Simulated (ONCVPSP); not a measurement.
**Building the ONCV potential for tin (BLYP, scalar-relativistic).**

tin, optimised norm-conserving Vanderbilt (ONCV), made with ONCVPSP 4.0.1 (BLYP, scalar-relativistic). Core [Kr] 4d10, reference 5s2 5p2. Waves: 5s: rc 1.65 bohr, ncon 3, nbas 6, qcut 3.8 1/bohr, 2 projectors, debl 0.8 Ha; 5p: rc 2.00 bohr, ncon 4, nbas 9, qcut 4.5 1/bohr, 2 projectors, debl 3.5 Ha. Local part: polynomial inside 1.55 bohr (lpopt 5, dvloc0 0 Ha). Core correction: Teter function, fcfact 3.25, rcfact 1.7.

All-electron outer shells of the reference configuration (BLYP, scalar-relativistic, ld1.x):

| shell | level (eV) | outermost node (bohr) | outermost maximum (bohr) |
| --- | --- | --- | --- |
| 4p | -89.43 | 0.41 | 0.79 |
| 4d | -25.61 | 0.39 | 0.88 |
| 5s | -10.47 | 0.98 | 2.01 |
| 5p | -3.59 | 1.09 | 2.55 |

Q: Estimate the cutoffs (Ha) at which the residual kinetic energy of the hardest occupied pseudo-wave falls to 1 and 0.1 mHa per electron.

A: 6.4 Ha and 36 Ha. The cutoffs count occupied waves only; projector 2 of the p channel, the hardest unoccupied one, needs 78 Ha at the loose tolerance.

Q: What does a ghost test show?

A: Ghosts flagged at negative energy: s at -53.5 eV; GHOST(+) flagged for p at 112.0 eV, s at 441.2 eV. A true bound ghost makes a file unfit for plane-wave use.

Q: Which valence shell sets the plane-wave cutoff?

A: 5s: 6 Ha for 1 mHa per electron, against 5 Ha for 5p.

Its largest configuration-test error is -44 meV (5s2 5p1). 3 of 4 tests not solved or not reliable.

The ONCVPSP run behind this took 3.5 s of wall time on one thread (processor not recorded).
